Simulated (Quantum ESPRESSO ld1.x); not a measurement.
Input file for ld1.x (Quantum ESPRESSO 7.5):

```
 &input
    zed=88.0,
    iswitch=1,
    rel=2,
    dft='REVPBE',
    config='[Kr] 4d10 4f12',
    rel_dist='average',
    verbosity='high',
    lsmall=.true.,
    prefix='ld1',
    max_out_wfc=37,
    file_charge='ld1.rho',
 /
```

Command: `OMP_NUM_THREADS=1 ld1.x < ld1.in > ld1.out`

It prints (banner and zero overlaps left out):

```
     Program LD1 v.7.5 starts

     --------------------------- All-electron run ----------------------------

     dirac relativistic calculation

     atomic number is 88.00
     dft =REVPBE   lsd =0 sic =0 latt =0  beta=0.20 tr2=1.0E-14
     Exchange-correlation= REVPBE
                           (   1   4   4   4   0   0   0)
     mesh =2137 r(mesh) = 100.55081 a.u. xmin = -8.00 dx = 0.00800
     1 Ry =  13.60569312 eV, c = 137.03599908

     n l j   nl                  e(Ry)          e(Ha)          e(eV)
     Spin orbit split results
     1 0 0.5 1S 1( 2.00)   -7713.978501144   -3856.989250572-104954.0242439
     2 0 0.5 2S 1( 2.00)   -1470.737717953    -735.368858977 -20010.4060549
     2 1 0.5 2P 1( 2.00)   -1418.438446131    -709.219223065 -19298.8382119
     2 1 1.5 2P 1( 4.00)   -1192.111238831    -596.055619415 -16219.4996840
     3 0 0.5 3S 1( 2.00)    -413.647138332    -206.823569166  -5627.9560253
     3 1 0.5 3P 1( 2.00)    -390.029219396    -195.014609698  -5306.6178681
     3 1 1.5 3P 1( 4.00)    -338.297939955    -169.148969977  -4602.7779552
     4 0 0.5 4S 1( 2.00)    -148.039206045     -74.019603023  -2014.1760076
     4 1 0.5 4P 1( 2.00)    -137.513499019     -68.756749510  -1870.9664679
     4 1 1.5 4P 1( 4.00)    -123.774275276     -61.887137638  -1684.0348059
     3 2 1.5 3D 1( 4.00)    -300.544440419    -150.272220210  -4089.1154262
     3 2 2.5 3D 1( 6.00)    -289.796951216    -144.898475608  -3942.8883862
     4 2 1.5 4D 1( 4.00)    -106.879901858     -53.439950929  -1454.1751457
     4 2 2.5 4D 1( 6.00)    -104.247850972     -52.123925486  -1418.3642691
     4 3 2.5 4F 1( 5.14)     -82.265777652     -41.132888826  -1119.2829253
     4 3 3.5 4F 1( 6.86)     -81.566651192     -40.783325596  -1109.7708252
     Averaged results
     1 0     1S 1( 2.00)   -7713.978501144   -3856.989250572-104954.0242439
     2 0     2S 1( 2.00)   -1470.737717953    -735.368858977 -20010.4060549
     2 1     2P 1( 6.00)   -1267.553641264    -633.776820632 -17245.9458600
     3 0     3S 1( 2.00)    -413.647138332    -206.823569166  -5627.9560253
     3 1     3P 1( 6.00)    -355.541699769    -177.770849884  -4837.3912595
     4 0     4S 1( 2.00)    -148.039206045     -74.019603023  -2014.1760076
     4 1     4P 1( 6.00)    -128.354016524     -64.177008262  -1746.3453599
     3 2     3D 1(10.00)    -294.095946897    -147.047973449  -4001.3792022
     4 2     4D 1(10.00)    -105.300671326     -52.650335663  -1432.6886197
     4 3     4F 1(12.00)     -81.866276817     -40.933138409  -1113.8474395

     final scf error:  2.8E-15 reached in  28 iterations

     Etot =  -49253.495560 Ry,  -24626.747780 Ha, -670127.945818 eV

     Ekin =   59205.764464 Ry,   29602.882232 Ha,  805535.462414 eV
     Encl = -122169.674620 Ry,  -61084.837310 Ha,-1662203.101817 eV
     Eh   =   14525.128216 Ry,    7262.564108 Ha,  197624.437076 eV
     Exc  =    -814.713620 Ry,    -407.356810 Ha,  -11084.743491 eV
```

Run on one thread of a shared host, so times are rough (Intel(R) Xeon(R) Processor @ 2.60GHz): 0.77 s of CPU time, 0.78 s wall, 28 iterations on 2137 mesh points.
